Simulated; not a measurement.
Reaction (ligand exchange at the Si–C bond): `NC[SiH2][GeH3]` + `BO` → `BO[SiH2][GeH3]` + CH₃NH₂

Calculated with an electronic-structure code (gas phase, PBE0-D4/def2-TZVP geometries, no zero-point term in ΔE). CCSD(T)/CBS is the MP2 limit (def2-TZVPP, def2-QZVPP) plus CCSD(T) − MP2 in def2-TZVPP, frozen cores. This one scheme is used for every species. Functionals use def2-TZVPP. B3LYP here is the variant with VWN-RPA as its local correlation; programs differ in this. For Ge outer-core shells are correlated without core-valence functions, which leaves a few kJ/mol of doubt a bond. Scalar relativity is left out up to krypton. Each species was taken in one conformer, which may not be the lowest.

`NC[SiH2][GeH3]`:

Cartesian coordinates in Å:
```
N -0.181 1.526 -1.196
C 0.844 0.494 -1.109
Si 0.940 -0.204 0.643
Ge -1.163 -1.110 1.300
H -0.212 1.936 -2.121
H -1.100 1.147 -1.007
H 0.734 -0.337 -1.824
H 1.819 0.949 -1.316
H 1.337 0.857 1.606
H 1.956 -1.294 0.686
H -1.523 -2.336 0.440
H -1.157 -1.550 2.773
H -2.295 -0.079 1.126
```

`BO`:

```xyz
5

B     0.111   -0.317   -0.254
O     0.290    0.633    0.685
H     1.065   -0.982   -0.537
H    -0.962   -0.473   -0.771
H    -0.504    1.138    0.876
```

`BO[SiH2][GeH3]`:

Cartesian coordinates in Å:
```
B 1.420 1.378 0.785
O 0.082 1.500 0.728
Si -1.114 0.502 0.143
Ge -0.253 -1.532 -0.757
H 2.051 2.273 1.271
H 1.956 0.387 0.356
H -2.039 0.221 1.270
H -1.848 1.263 -0.900
H 0.498 -2.349 0.306
H 0.690 -1.273 -1.942
H -1.443 -2.370 -1.260
```

CH₃NH₂:

Cartesian coordinates in Å:
```
C 0.243 0.384 0.341
N -0.076 -0.627 -0.652
H -0.604 0.725 0.955
H 0.667 1.259 -0.156
H 1.010 -0.002 1.017
H -0.779 -0.286 -1.295
H -0.462 -1.452 -0.210
```

```tsv
species	B3LYP energy (Eh)
`NC[SiH2][GeH3]`	-2464.88109
`BO`	-101.96141
`BO[SiH2][GeH3]`	-2470.97404
CH₃NH₂	-95.90427
```

Task: Work out ΔE.

Result: ΔE = (-2470.97404) + (-95.90427) − (-2464.88109) − (-101.96141) = -0.03581 Eh = -94.0 kJ/mol. CCSD(T)/CBS gives -89.3 kJ/mol.

Largest T1 diagnostic among the species: 0.014.

From PBE to PBE0 (25 % exact exchange), in def2-TZVPP and without D4, ΔE moves by −4.8 kJ/mol. In def2-TZVPP, CCSD(T) changes the Hartree–Fock value by +23.2 kJ/mol (the triples alone add +3.1 kJ/mol) and MP2 changes it by +22.6 kJ/mol.

Wall times of runs on species here (5 to 13 atoms): PBE0-D4/def2-TZVPP single point (4 runs), 0.65 to 4.2 s each on 2 to 4 threads; PBE0-D4/def2-TZVP vibrational analysis (2 runs), 13 to 25 s each on 2 threads; PBE0-D4/def2-TZVP relaxation (4 runs), 3.9 to 48 s each on 2 to 4 threads; MP2/def2-QZVPP single point (3 runs), 4.9 to 33 s each on 2 to 4 threads; CCSD(T)/def2-QZVPP single point, 37 s on 2 threads; CCSD(T)/def2-TZVPP single point (4 runs), 2.5 s to 4.7 min each on 2 to 4 threads. The processor was Arm Neoverse V1 (where recorded). Some hosts were shared with other jobs. The program was a development build.
